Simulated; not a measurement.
Q: Excited configurations of the plutonium ion Pu47+: one electron is placed in a higher orbital outside [Kr] 4d10. The ground configuration is [Kr] 4d10 4f1. Method: scalar-relativistic Kohn-Sham, PBE, spin-unpolarised, spherical densities, finite nucleus; Fermi nuclear charge, rms radius 5.8948 fm; computed with a radial shooting solver on a logarithmic mesh with Libxc functionals. Excitation = E - E(ground); binding = E(ion) - E, where the ion is the core of charge +48; n* = 48/sqrt(2 binding) in atomic units. These energies are relativistic, and a one-electron ion of charge +48 with no core already has n* below n in this formula (scalar-relativistic equation, point nucleus: 5d 4.985, 5f 4.992, 6s 5.944, 6p 5.967, 6d 5.983, 6f 5.990, 7s 6.943, 7p 6.966, 7d 6.982, 7f 6.989). The quantum defect is therefore taken as that value minus n*, so that it holds no relativistic shift of the bare ion.

| outer orbital | excitation (eV) | binding (eV) | n* | quantum defect | eigenvalue (eV) | <r> (bohr) |
|---|---|---|---|---|---|---|
| 5d | 800.94 | 1591.1 | 4.439 | 0.546 | -1571.5 | 0.5623 |
| 5f | 951.47 | 1440.5 | 4.665 | 0.327 | -1420.3 | 0.5574 |
| 6s | 1159.7 | 1232.3 | 5.044 | 0.901 | -1220.6 | 0.8006 |
| 6p | 1249.0 | 1143.0 | 5.237 | 0.730 | -1132.3 | 0.8437 |
| 6d | 1337.2 | 1054.8 | 5.452 | 0.532 | -1044.2 | 0.8745 |
| 6f | 1417.0 | 975.03 | 5.670 | 0.320 | -964.26 | 0.8834 |
| 7p | 1586.6 | 805.37 | 6.239 | 0.727 | -797.65 | 1.201 |
| 7d | 1639.5 | 752.46 | 6.454 | 0.527 | -744.96 | 1.246 |
| 7f | 1687.0 | 705.00 | 6.668 | 0.321 | -697.44 | 1.267 |

Estimate the row for 7s.

A: excitation (eV) 1533.7; binding (eV) 858.26; n* 6.044; quantum defect 0.900; eigenvalue (eV) -850.14; <r> (bohr) 1.146. The Delta-SCF ionisation energy is 2392.0 eV (NIST Atomic Spectra Database: 2390 eV, theoretical). Self-interaction in the functional shifts the binding energies and quantum defects, so they are the method's values and not measured ones. Spin polarisation and multiplet splitting are left out, so open shells lie too high by an amount that depends on their filling. Spin-orbit splitting is averaged out at the scalar-relativistic level.

Beside tabulated values, note that spin-unpolarised runs miss the spin-polarisation part of the exchange energy of open shells, and scalar-relativistic runs lack spin-orbit coupling.

Run times: 12 timed runs behind this took 0.08 to 0.09 s of wall time each (median 0.08 s), on one thread (processor not recorded).
